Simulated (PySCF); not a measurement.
AlH5O, neutral, multiplicity 1. Atoms are numbered in the order given.

```xyz
7

Al    -0.7862    -0.0160     0.0000
H     -1.2454     1.5050     0.0000
H     -0.8815    -0.8365     1.3694
H     -0.8815    -0.8365    -1.3694
O      1.2474     0.1237     0.0000
H      1.6251    -0.3071     0.7802
H      1.6251    -0.3071    -0.7802
```

Geometry: TPSSh-D3(BJ)/def2-TZVP.

Computed with ωB97X/def2-TZVPD in PySCF.

Mulliken values depend strongly on the basis, most of all with diffuse functions as here. ESP charges are fitted to the potential on shells at 1.4 to 2.0 van der Waals radii. Atomic charges (e):

| atom | IAO | ESP fit | Mulliken |
|---|---|---|---|
| Al1 | 0.55 | 0.71 | 0.33 |
| H2 | -0.24 | -0.28 | -0.18 |
| H3 | -0.26 | -0.32 | -0.21 |
| H4 | -0.26 | -0.32 | -0.21 |
| O5 | -0.60 | -0.62 | -0.50 |
| H6 | 0.40 | 0.41 | 0.38 |
| H7 | 0.40 | 0.41 | 0.38 |
